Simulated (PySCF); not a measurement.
Input for PySCF (the disilylaminyl radical, a doublet, with one Si–H bond stretched far beyond its equilibrium length, so not a relaxed structure):
```python
from pyscf import gto, scf, dft

mol = gto.Mole()
mol.atom = '''
    Si    1.66704058   -0.21564473    0.06340929
    N     0.00000000    0.00000000    0.00000000
    Si   -1.66704058    0.21564473   -0.06340929
    H     2.07133989   -1.10699091   -1.03241083
    H     2.51553688    1.48513328   -0.12564743
    H     2.01821156   -0.81474582    1.35821990
    H    -2.29077909   -0.60334976    0.98491125
    H    -2.14890177   -0.20387251   -1.38650896
    H    -1.96960063    1.63631295    0.15780760
'''
mol.basis = 'sto-3g'
mol.spin = 1
mol.verbose = 4
mol.build()

mf = dft.UKS(mol)
mf.xc = 'r2scan'
mf.kernel()
mf.analyze()
```

**Question.** What is the computed total energy (R2SCAN/STO-3G run with PySCF)?

**Answer.** -629.710964 Ha

**Question.** What is the computed number of basis functions (R2SCAN/STO-3G)?

**Answer.** 29

**Question.** What is the nuclear repulsion energy at this geometry? It depends only on the nuclear charges and positions, not on the functional or basis.

**Answer.** 143.0871 Eh

**Question.** What dipole moment does R2SCAN/STO-3G give?

**Answer.** 1.03 D

**Question.** Predict the HOMO energy from R2SCAN/STO-3G.

**Answer.** -1.81 eV

These values belong to the state on which the SCF converged, which isn't shown to be the lowest.

**Question.** Roughly what does it cost on one core?

**Answer.** about 30 core-seconds (a rough figure).
